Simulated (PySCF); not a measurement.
# SMILES O=Cc1csc(C(=O)Br)c1, C₆H₃BrO₂S

Geometry (Å), atoms numbered from 1 in this order:
```xyz
13

O    -3.413   -0.481   -0.151
C    -2.338   -0.803    0.281
C    -1.070   -0.147   -0.050
C    -0.970    0.930   -0.909
S     0.617    1.483   -1.108
C     1.208    0.261   -0.022
C     2.594    0.111    0.319
O     3.098   -0.682    1.044
Br    3.743    1.446   -0.589
C     0.188   -0.528    0.458
H    -2.222   -1.648    0.986
H    -1.789    1.400   -1.420
H     0.349   -1.341    1.144
```

Method used: quadratic response CAM-B3LYP/def2-SVPD first hyperpolarisability, Taylor convention, gas phase (PySCF). Geometry: GFN2-xTB.

The calculation is non-relativistic, which matters for the atoms heavier than Zn.

Task: Give the tensor of the static β(0;0,0) in the axes of these coordinates.

Result: In au, Taylor convention; rows are the first index (the induced dipole):
```
       xx     yy     zz      xy      xz     yz
x  -302.9  +36.3  -41.7  +143.1  -151.8  -30.9
y  +143.1  -78.2  -22.9   +36.3   -30.9   -2.1
z  -151.8   -2.1  +71.6   -30.9   -41.7  -22.9
```
Norm of βᵢ = ⅓ Σⱼ (βᵢⱼⱼ + βⱼᵢⱼ + βⱼⱼᵢ): 321.9 au, hyper-Rayleigh value 178.1 au.

The PySCF run behind this (13 atoms in its input) needed 81 s (wall time) on one thread of Intel Xeon at 2.6 GHz, with a peak memory of 1.4 GiB. The host was shared, so the time is rough.
